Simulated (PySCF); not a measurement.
[Ni(NCS)(NH3)5]+ holds Ni(II), d8, at total charge +1. The structure is a PBE0-D3(BJ)/def2-SVP geometry optimised for multiplicity 3; coordination octahedral, point group C1, metal–donor distances 2.10–2.16 Å.

```
24

Ni    0.0000    0.0000    0.0000
N     0.0553    0.1006    2.1007
C    -0.3279   -0.8316    2.7404
S    -0.8730   -2.1579    3.4661
N     0.0354    0.0063   -2.1513
H    -0.8703   -0.2194   -2.5659
H     0.3052    0.9030   -2.5580
H     0.6903   -0.6770   -2.5347
N     2.1469    0.0097    0.1991
H     2.6625    0.8363   -0.1054
H     2.1733    0.0163    1.2240
H     2.7070   -0.7892   -0.1002
N    -2.1494   -0.0261    0.1780
H    -2.6434   -0.8730   -0.1064
H    -2.2449    0.0166    1.1966
H    -2.6995    0.7513   -0.1897
N     0.0104    2.1458    0.1560
H     0.1981    2.1972    1.1620
H     0.7106    2.7195   -0.3155
H    -0.8775    2.6298    0.0161
N    -0.0253   -2.1476    0.0594
H    -0.5844   -2.6458   -0.6349
H     0.9024   -2.5708    0.0031
H    -0.3877   -2.4419    0.9809
```

Method (PySCF 2.14, density fitting): CASSCF(8,5) with orbitals averaged over all microstates of the shell, strongly contracted NEVPT2 on the averaged canonical orbitals; basis x2c-TZVPall on the metal, x2c-SVPall elsewhere; spin-free X2C; gas phase; spin-orbit coupling by state interaction with the mean-field operator over all roots.

(1) What is the ground state?

(2) Where do the spin-allowed transitions within the shell lie?

(3) Which is the lowest state of another spin?

(4) Give the fitted ligand-field and repulsion parameters.

(5) What are the magnetic parameters?

NEVPT2 lifts 3T2g-like from 7716 to 10630 cm⁻¹; on the d shell alone it tends to overshoot states that fill the eg-type orbitals. The geometry optimisation stopped short of its thresholds.

The job took 60 s on one thread of Intel Xeon Platinum 8259CL @ 2.50GHz (shared host), with 239 basis functions and a peak of 0.98 GiB, launched as `OMP_NUM_THREADS=1 python lf_run.py task.json out`.

Results:

(1) 3A2g-like (S = 1, orbital degeneracy 1), with 6.0 electrons in the lower (t2g-type) set and 2.0 in the upper (eg-type) set, by NEVPT2.

(2) By NEVPT2, the lowest six: 3T2g-like at 10387 cm⁻¹ (963 nm); 3T2g-like at 10630 cm⁻¹ (941 nm); 3T2g-like at 11109 cm⁻¹ (900 nm); 3T1g-like at 17796 cm⁻¹ (562 nm); 3T1g-like at 17860 cm⁻¹ (560 nm); 3T1g-like at 18084 cm⁻¹ (553 nm). The strongest, at 10630 cm⁻¹, has f = 2.8e-06.

(3) 1Eg-like at 16400 cm⁻¹ by NEVPT2; CASSCF alone puts it at 18363 cm⁻¹ above the same ground state.

(4) At CASSCF level (the NEVPT2 levels don't fit a ligand-field model well): orbital energies 0, 340, 412, 7918, 8203 cm⁻¹; 10Dq = 7810 cm⁻¹ (difference of the means of two sets cut by energy, which in a strongly distorted field needn't be the cubic ones); B = 1261 cm⁻¹; C = 4665 cm⁻¹; B over its free-ion value at the same level 0.957; rms of the fit 37 cm⁻¹; ζ = 647 cm⁻¹ (free ion 660).

(5) The ground multiplet follows a spin Hamiltonian with S = 1, g = 2.207, 2.217, 2.223, D = 1.91 cm⁻¹, E/|D| = 0.21 (spin-orbit part alone); the lowest levels hold 99 % of the spin-free ground state. μeff is 3.20 μB at 300 K and 3.13 μB at 10 K; the spin-only value is 2.83 μB.
